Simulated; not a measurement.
Valence configurations of Bk II (all share [Rn]). Method: scalar-relativistic Kohn-Sham, PBEsol, spin-polarised, spherical densities, finite nucleus; open shells are filled with parallel spins first (spin-orbit coupling, left out, can overturn this in heavy ions); Fermi nuclear charge, rms radius 5.82 fm (estimated from 0.836 A^(1/3) + 0.57 fm); computed with a radial shooting solver on a logarithmic mesh with Libxc functionals. Energies are relative to 5f9 7s1; eigenvalues in eV for spin up.

| valence | E (eV) | moment (Bohr magnetons) | e(5f) | e(6d) | e(7p) | e(7s) |
|---|---|---|---|---|---|---|
| 5f9 7s1 | 0.000 | 6 | -11.208 | - | - | -9.694 |
| 5f8 6d1 7s1 | 2.341 | 8 | -15.372 | -8.497 | - | -10.637 |
| 5f9 6d1 | 2.659 | 6 | -10.126 | -6.345 | - | - |
| 5f8.5 7s1.5 | 0.349 | 6 | -13.960 | - | - | -10.291 |
| 5f7 7s1 7p2 | 15.620 | 10 | -25.848 | - | -8.538 | -14.437 |
| 5f8 6d1 7p1 | 7.167 | 8 | -16.936 | -9.605 | -6.677 | - |
| 5f8 6d2 | 4.549 | 8 | -14.073 | -7.659 | - | - |
| 5f6 7s2 7p2 | 31.466 | 8 | -32.134 | - | -9.068 | -15.512 |
| 5f7 6d2 7s1 | 6.655 | 10 | -19.689 | -9.810 | - | -11.381 |
| 5f8.5 7s1 7p0.5 | 2.107 | 7 | -14.703 | - | -6.282 | -10.990 |

NIST lists [Rn] 5f9 7s1 as the ground configuration; this level of theory agrees among the configurations tried. The energies are those of spherical high-spin densities, not of single terms.

Timing: 10 timed runs behind this took 0.33 to 0.41 s of wall time each (median 0.38 s), on one thread (processor not recorded).
